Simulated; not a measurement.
Po20+, 64 electrons, occupied as [Kr] 4d10 4f14 5s1 5p2 5f1 (not the ground configuration).

All-electron calculation, scalar-relativistic Kohn-Sham, XLYP, spin-unpolarised, spherical densities, finite nucleus; Fermi nuclear charge, rms radius 5.5628 fm. Program: a radial shooting solver on a logarithmic mesh with Libxc functionals.

Energy parts (hartree):
| part | energy |
|---|---|
| total | -22028.5605 |
| kinetic | 25074.6141 |
| electron-nucleus | -53993.0513 |
| Hartree | 7276.8658 |
| exchange-correlation | -386.9891 |

Orbitals (lengths in bohr, moments of r in powers of bohr; <r^-3> diverges for s and p1/2):
orbital  occ.  eigenvalue (hartree)      <r^2>  <r^-3>
1s          2             -3443.898  0.0003356       -
2s          2             -636.0820   0.005072       -
2p          6             -545.4484   0.004355   32600
3s          2             -167.3298    0.03253       -
3p          6             -141.5028    0.03388    7646
3d         10             -115.9509    0.02805   914.7
4s          2             -51.75819     0.1531       -
4p          6             -43.24681     0.1750    1929
4d         10             -33.63480     0.1923   207.4
4f         14             -23.06514     0.2006   44.45
5s          1             -21.73371     0.6191       -
5p          2             -18.87375     0.7322   522.8
5f          1             -11.85527      1.173   10.81

The highest occupied level is 5f at -322.60 eV. The density falls to 0.001 e/bohr^3 at r = 1.97 bohr.

Time and hardware: the run behind this needed 0.16 s of wall time on one thread (processor not recorded).
